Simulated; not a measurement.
The astatine ion At60+, configuration [Ar] 3d7 (the NIST ground configuration).

All-electron calculation, Dirac Kohn-Sham, BLYP, spin-unpolarised, spherical densities, finite nucleus; open shells fill j = l - 1/2 first; Fermi nuclear charge, rms radius 5.5391 fm. Program: a radial shooting solver on a logarithmic mesh with Libxc functionals.

Energy parts (hartree):
total: -19577.4310
kinetic: 23566.1972
electron-nucleus: -45681.4458
Hartree: 2804.4582
exchange-correlation: -266.6405

Orbitals (lengths in bohr, moments of r in powers of bohr):
| orbital | occ. | eigenvalue (hartree) | <r^2> |
|---|---|---|---|
| 1s1/2 | 2 | -3663.469 | 0.0003253 |
| 2s1/2 | 2 | -780.6550 | 0.004815 |
| 2p1/2 | 2 | -757.6007 | 0.003363 |
| 2p3/2 | 4 | -661.2378 | 0.004516 |
| 3s1/2 | 2 | -287.3718 | 0.02935 |
| 3p1/2 | 2 | -277.5722 | 0.02633 |
| 3p3/2 | 4 | -254.0168 | 0.03160 |
| 3d3/2 | 4 | -239.0920 | 0.02346 |
| 3d5/2 | 3 | -233.9669 | 0.02485 |

The highest occupied level is 3d5/2 at -6366.6 eV. The electron density at the nucleus is 3.48e+06 e/bohr^3. For comparison, the ionisation energy in NIST's Atomic Spectra Database is 6445 eV (theoretical). In exact Kohn-Sham theory the highest level is minus the ionisation energy, but local and semilocal functionals leave it too shallow, through self-interaction and a potential that decays too fast; potentials with the right tail come closer.

Beside tabulated values, note that spin-unpolarised runs miss the spin-polarisation part of the exchange energy of open shells.

The run behind this took 0.07 s (wall time) on one thread (processor not recorded).
